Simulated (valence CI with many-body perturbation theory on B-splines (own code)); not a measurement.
Hyperfine factors and g values of Fl43+

Calculated by valence CI with perturbative core correlation (CI+MBPT): three valence electrons over a frozen Dirac-Fock core [Xe] 4f14, a basis of 9 s, 9 p, 10 d, 8 f, 5 g, 3 h, 1 i functions for each j, with the one-electron correlation potential Σ1, the two-electron term Σ2, the three-electron term Σ3, Breit, model QED; selected CI, second order for the rest (own B-spline code, finite nucleus).

No measured spectrum was set against this ion. As an estimate, large intervals hold to a few tenths of a per cent, small ones and those within an open d or f shell to about a per cent. The list stops below the first excitations out of the core. Only levels of the ground parity were solved; by the run's estimate the other parity begins above the list, which can be wrong where configurations are misplaced. The start configuration was taken from a lighter ion of the sequence.

A/g_I is the dipole constant over the nuclear g factor μ/I (μ in nuclear magnetons, uniformly magnetised nucleus), B/Q the quadrupole constant per barn. Both hold the static response of the core; the bare values leave it out. Large factors of s and p1/2 electrons are usually good to 5 to 10 %; those of open d and f shells near neutrality can be off by tens of per cent, and small factors of p3/2, d and f electrons come from cancelling terms and can be off by a factor of two or in sign, in half-filled shells by more. B is blank for J = 1/2, where it vanishes, and for nearly pure S terms. Energies count from the lowest level.

Levels are named by their leading jj configuration (3d3/2^4 stands for four electrons in 3d with j = 3/2), which in mixed levels can hold well under half, so a name can repeat and another be missing. Letters in brackets count levels of one name in rising energy.

```tsv
Level	E (eV)	g	A/g_I (MHz)	A/g_I bare	B/Q (MHz/b)	B/Q bare
(5d3/2^3) J=3/2	0.00	0.759	43600	43700	-38000	-35500
(5d3/2^2 5d5/2) J=5/2 [a]	42.50	1.064	21400	24000	-21200	-20100
(5d3/2^2 5d5/2) J=3/2	44.21	1.158	15300	18900	-4000	-3610
(5d3/2^2 5d5/2) J=9/2	46.09	1.027	25100	27700	35700	31700
(5d3/2^2 5d5/2) J=1/2	46.10	1.779	-30900	-22600		
(5d3/2^2 5d5/2) J=7/2	46.19	1.034	24200	26800	14900	13100
(5d3/2^2 5d5/2) J=5/2 [b]	54.09	1.206	11900	16000	59900	54500
(5d3/2 5d5/2^2) J=7/2 [a]	87.94	1.144	15100	18100	-9040	-8650
(5d3/2 5d5/2^2) J=9/2	89.84	1.133	16800	20000	5710	4300
(5d3/2 5d5/2^2) J=3/2 [a]	91.06	1.100	19800	23100	-32400	-29500
(5d3/2 5d5/2^2) J=1/2	92.07	1.549	-17600	-12300		
(5d3/2 5d5/2^2) J=5/2 [a]	92.14	1.340	-451	3790	35600	32500
(5d3/2 5d5/2^2) J=11/2	93.00	1.086	20100	23000	69400	63500
(5d3/2 5d5/2^2) J=7/2 [b]	95.59	1.078	21100	24100	15600	14900
(5d3/2 5d5/2^2) J=5/2 [b]	95.68	1.074	22100	25300	-12900	-11800
(5d3/2 5d5/2^2) J=3/2 [b]	102.36	0.851	39000	40600	47400	43600
(5d5/2^3) J=9/2	135.28	1.180	12200	15500	2180	2070
```

Cost: the calculation behind this took 64 s of wall time on one thread of Arm Neoverse V2. The host was shared with other jobs, which can slow a run.
